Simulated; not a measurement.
The numbers below are computed, except where a source is named.
The nobelium ion No+, configuration [Rn] 5f14 7s1 (the NIST ground configuration).

Level of theory: Dirac Kohn-Sham, LDA (Slater exchange, Perdew-Wang correlation), spin-unpolarised, spherical densities, point nucleus (a radial shooting solver on a logarithmic mesh with Libxc functionals).

Energy parts (eV):
part                       energy
total                 -1001212.21
kinetic                1319491.20
electron-nucleus      -2672463.28
Hartree                 367160.44
exchange-correlation    -15400.57

Orbitals (lengths in bohr, moments of r in powers of bohr; <r^-3> diverges for s and p1/2; r(max) is where P^2 peaks):
| orbital | occ. | eigenvalue (eV) | r(max) | <r> | <1/r> | <r^-3> | small-component weight |
|---|---|---|---|---|---|---|---|
| 1s1/2 | 2 | -149898.0 | 0.006600 | 0.01158 | 151.3 | - | 1.64e-01 |
| 2s1/2 | 2 | -29163.97 | 0.04104 | 0.04773 | 39.19 | - | 3.94e-02 |
| 2p1/2 | 2 | -28196.93 | 0.02830 | 0.03804 | 38.97 | - | 3.96e-02 |
| 2p3/2 | 4 | -21703.91 | 0.03865 | 0.04975 | 25.71 | 51730 | 3.18e-02 |
| 3s1/2 | 2 | -7594.363 | 0.1168 | 0.1252 | 14.01 | - | 1.37e-02 |
| 3p1/2 | 2 | -7158.207 | 0.1074 | 0.1169 | 13.87 | - | 1.37e-02 |
| 3p3/2 | 4 | -5621.878 | 0.1277 | 0.1378 | 10.34 | 13430 | 1.14e-02 |
| 3d3/2 | 4 | -4966.705 | 0.09729 | 0.1180 | 10.24 | 2417 | 1.13e-02 |
| 3d5/2 | 6 | -4676.827 | 0.1025 | 0.1240 | 9.620 | 1738 | 1.07e-02 |
| 4s1/2 | 2 | -2046.683 | 0.2588 | 0.2697 | 5.996 | - | 5.18e-03 |
| 4p1/2 | 2 | -1845.242 | 0.2540 | 0.2666 | 5.870 | - | 5.07e-03 |
| 4p3/2 | 4 | -1424.209 | 0.2922 | 0.3063 | 4.658 | 3750 | 4.18e-03 |
| 4d3/2 | 4 | -1115.416 | 0.2785 | 0.2993 | 4.490 | 648.1 | 3.96e-03 |
| 4d5/2 | 6 | -1041.767 | 0.2890 | 0.3105 | 4.269 | 451.3 | 3.76e-03 |
| 4f5/2 | 6 | -634.4087 | 0.2398 | 0.2922 | 4.037 | 118.2 | 3.42e-03 |
| 4f7/2 | 8 | -613.7018 | 0.2443 | 0.2975 | 3.955 | 109.0 | 3.34e-03 |
| 5s1/2 | 2 | -478.3959 | 0.5238 | 0.5450 | 2.734 | - | 1.84e-03 |
| 5p1/2 | 2 | -394.4794 | 0.5337 | 0.5605 | 2.616 | - | 1.73e-03 |
| 5p3/2 | 4 | -282.8849 | 0.6094 | 0.6438 | 2.145 | 985.7 | 1.38e-03 |
| 5d3/2 | 4 | -162.6130 | 0.6421 | 0.7006 | 1.926 | 146.9 | 1.15e-03 |
| 5d5/2 | 6 | -146.3036 | 0.6656 | 0.7290 | 1.834 | 99.95 | 1.07e-03 |
| 5f5/2 | 6 | -14.1801 | 0.7783 | 1.037 | 1.303 | 14.16 | 5.84e-04 |
| 5f7/2 | 8 | -11.8398 | 0.7959 | 1.082 | 1.254 | 12.47 | 5.47e-04 |
| 6s1/2 | 2 | -71.0167 | 1.097 | 1.207 | 1.124 | - | 4.38e-04 |
| 6p1/2 | 2 | -46.0705 | 1.187 | 1.347 | 0.9933 | - | 3.48e-04 |
| 6p3/2 | 4 | -29.4345 | 1.419 | 1.649 | 0.7829 | 132.2 | 2.28e-04 |
| 7s1/2 | 1 | -10.1339 | 2.915 | 3.367 | 0.3716 | - | 5.05e-05 |

The highest occupied level is 7s1/2 at -10.134 eV. For comparison, the ionisation energy in NIST's Atomic Spectra Database is 12.93 eV (theoretical). In exact Kohn-Sham theory the highest level is minus the ionisation energy, but local and semilocal functionals leave it too shallow, through self-interaction and a potential that decays too fast; potentials with the right tail come closer. The density falls to 0.001 e/bohr^3 at r = 4.29 bohr. Summed over all electrons, <r^2> = 64.89 bohr^2, which gives a Langevin (diamagnetic) susceptibility term of -51.4 x 10^-6 cm^3/mol.

Beside tabulated values, note that spin-unpolarised runs miss the spin-polarisation part of the exchange energy of open shells.

The calculation behind this needed 0.25 s of wall time on one thread (processor not recorded).
